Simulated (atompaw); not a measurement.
## LDA (PW92) PAW (atompaw) dataset for Cd (Z = 48), scalar-relativistic all-electron reference.

atompaw 4.2.0.5 was run on this input:

```
Cd 48
LDA-PW scalarrelativistic loggrid 1500 logderivrange -3 5 201
5 5 4 0 0 0
5 1 0
0 0 0
c
c
c
c
v
c
c
c
v
c
v
2
2.80 2.60 2.60 1.45
y
0.95
n
y
0.2
n
y
2.55
n
custom polynom gramschmidtortho sinc
3 -0.5 troulliermartins
1.95
2.80
2.80
2.80
2.80
1.10
PWSCFOUT
UPFDX 0.0125d0 UPFXMIN -7.d0 UPFZMESH 48.d0
END
```

Command:

```bash
atompaw < Cd.input > Cd.log
```

Resulting log (summary file):

```
[... start of the log left out ...]
   Valence                  :     -371.64615891056064

 PAW parameters:
       lmax =            2
         rc =    2.8128555730799834
        irc =         1114
   rc_shape =    2.6016302973195047
    rc_vloc =    2.6016302973195047
    rc_core =    1.4549840025107905
   Vloc: Norm-conserving Troullier-Martins with l= 3;e=  -5.0000E-01
   Projector type: polynomial pseudization + Gram-Schmidt ortho.
   Sinc^2 compensation charge shape zeroed at   2.6016E+00

 Number of basis functions     6
 No.   n  nodes  l      Energy         Cp coeff         Occ
  1    5    4    0   -0.4376894E+00  0.1000000E+01  0.2000000E+01
  2  999    5    0    0.9500000E+00  0.2564450E-01  0.0000000E+00
  3    5    3    1   -0.9743450E-01  0.1000000E+01  0.0000000E+00
  4  999    4    1    0.2000000E+00  0.5593706E-03  0.0000000E+00
  5    4    1    2   -0.8745274E+00  0.1000000E+01  0.1000000E+02
  6  999    2    2    0.2550000E+01  0.1362210E+01  0.0000000E+00

 Eigenvalues of overlap operator (in the basis of projectors):
    1       -5.96676267E-02
    2        2.72263175E+00
    3        7.15864529E+00
    4        7.32617884E+00
    5        3.98710377E+01
    6        2.00025397E+02

The overlap operator has at least one negative eigenvalue!
It might be not positive definite...
Program is stopping.
This probably means that your projectors are too similar
or that your PAW basis is incomplete.
Advice: try to change your input parameters (f.i. : reference energies).
```

The run stopped because the overlap operator built from these waves and projectors is not positive definite.

The run took about 3.5 s on one core of a shared server CPU.
